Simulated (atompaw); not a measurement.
Building the PAW (atompaw) potential for bromine (PBEsol, scalar-relativistic).

Input for atompaw 4.2.0.5:

```
Br 35
GGA-PBESOL scalarrelativistic loggrid 1500 logderivrange -7 5 301
4 4 3 0 0 0
4 0 1.5
4 1 5.5
0 0 0
c
c
c
v
c
c
v
v
2
1.65 1.35 1.15 1.45
y
3.5
n
y
1
n
y
-3.1
n
custom rrkj gramschmidtortho besselshape
3 -0.5 ultrasoft
1.10
1.65
1.65
1.65
0.85
0.85
PWSCFOUT
UPFDX 0.0125d0 UPFXMIN -7.d0 UPFZMESH 35.d0
END
```

Command:

```bash
atompaw < Br.input > Br.log
```

Resulting log (summary file):

```
[... start of the log left out ...]
   Valence                  :     -446.89668347930780

 PAW parameters:
       lmax =            2
         rc =    1.6614354507295137
        irc =         1043
   rc_shape =    1.3555264202170381
    rc_vloc =    1.1538299485541457
    rc_core =    1.4506639161843333
   Vloc: Non norm-conserving form with l= 3;e=  -5.0000E-01
   Projector type: RRKJ pseudization + Gram-Schmidt ortho.
   Bessel compensation charge shape zeroed at   1.3555E+00

 Number of basis functions     6
 No.   n  nodes  l      Energy         Cp coeff         Occ
  1    4    3    0   -0.1509390E+01  0.1000000E+01  0.1500000E+01
  2  999    4    0    0.3500000E+01  0.3266286E+00  0.0000000E+00
  3    4    2    1   -0.5996505E+00  0.1000000E+01  0.5500000E+01
  4  999    3    1    0.1000000E+01  0.6188083E-02  0.0000000E+00
  5    3    0    2   -0.4960600E+01  0.1000000E+01  0.1000000E+02
  6  999    1    2   -0.3100000E+01 -0.2491828E-02  0.0000000E+00

 Eigenvalues of overlap operator (in the basis of projectors):
    1       -3.40528033E-01
    2        1.31604844E-02
    3        2.31021624E-01
    4        3.77052177E+00
    5        3.87230469E+00
    6        2.52316752E+01

The overlap operator has at least one negative eigenvalue!
It might be not positive definite...
Program is stopping.
This probably means that your projectors are too similar
or that your PAW basis is incomplete.
Advice: try to change your input parameters (f.i. : reference energies).
```

The run stopped because the overlap operator built from these waves and projectors is not positive definite.

The run took about 3.4 s on one core of a shared server CPU.
